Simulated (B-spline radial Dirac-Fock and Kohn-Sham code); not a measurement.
**Electron momentum distribution of Bk³⁺: Compton profiles**

System: the Bk³⁺ ion, 1s2 2s2 2p6 3s2 3p6 3d10 4s2 4p6 4d10 4f14 5s2 5p6 5d10 5f6 6s2 6p6 6d2 (not the ground configuration).

Model: the impulse approximation on Dirac-Fock densities. Program: an atomic code on a B-spline grid. pz is in atomic units of momentum; subshell profiles are per electron, for a selection of subshells; open shells are spread over both j values by their weights.

| pz | J total | J 4d5/2 | J 5f5/2 | J 6p1/2 | J 6d5/2 |
| --- | --- | --- | --- | --- | --- |
| 0 | 9.841 | 0.0557 | 0.142 | 0.326 | 0.388 |
| 0.13 | 9.818 | 0.0557 | 0.142 | 0.326 | 0.388 |
| 0.17 | 9.802 | 0.0557 | 0.142 | 0.326 | 0.388 |
| 0.23 | 9.769 | 0.0557 | 0.142 | 0.325 | 0.388 |
| 0.31 | 9.706 | 0.0557 | 0.142 | 0.324 | 0.387 |
| 0.41 | 9.592 | 0.0557 | 0.142 | 0.321 | 0.385 |
| 0.54 | 9.378 | 0.0557 | 0.142 | 0.313 | 0.376 |
| 0.71 | 8.976 | 0.0557 | 0.142 | 0.294 | 0.348 |
| 0.94 | 8.257 | 0.0557 | 0.142 | 0.251 | 0.280 |
| 1.2 | 7.371 | 0.0557 | 0.140 | 0.189 | 0.184 |
| 1.6 | 6.258 | 0.0557 | 0.134 | 0.0983 | 0.0734 |
| 2.2 | 5.261 | 0.0556 | 0.115 | 0.0305 | 0.0148 |
| 2.9 | 4.392 | 0.0552 | 0.0835 | 0.0191 | 0.00797 |
| 3.8 | 3.368 | 0.0538 | 0.0467 | 0.0164 | 0.00683 |
| 5 | 2.492 | 0.0492 | 0.0176 | 0.00645 | 0.00282 |
| 6.6 | 1.933 | 0.0385 | 0.00431 | 0.00211 | 0.000709 |
| 8.8 | 1.409 | 0.0214 | 0.00191 | 0.00178 | 0.000561 |
| 12 | 0.8677 | 0.00640 | 0.00169 | 0.000503 | 0.000259 |
| 15 | 0.5848 | 0.00269 | 0.00107 | 0.000213 | 7.94e-05 |
| 20 | 0.3370 | 0.00230 | 0.000363 | 0.000177 | 4.31e-05 |

J(0) = 9.841. The 6p3/2 subshell gives the largest part, 15 %.

Mean momentum ⟨p⟩ by subshell (a.u.): 1s1/2 124, 2s1/2 43.9, 2p1/2 56.7, 2p3/2 44.0, 3s1/2 21.5, 3p1/2 25.6, 3p3/2 21.8, 3d3/2 26.2, 3d5/2 25.1, 4s1/2 11.6, 4p1/2 13.0, 4p3/2 11.5, 4d3/2 13.0, 4d5/2 12.5, 4f5/2 13.8, 4f7/2 13.6, 5s1/2 5.92, 5p1/2 6.38, 5p3/2 5.66, 5d3/2 5.81, 5d5/2 5.60, 5f5/2 4.74, 5f7/2 4.63, 6s1/2 2.60, 6p1/2 2.67, 6p3/2 2.28, 6d3/2 1.90, 6d5/2 1.82.

Values without a named source are computed, but for edge energies of neutral atoms, which are taken from tables.
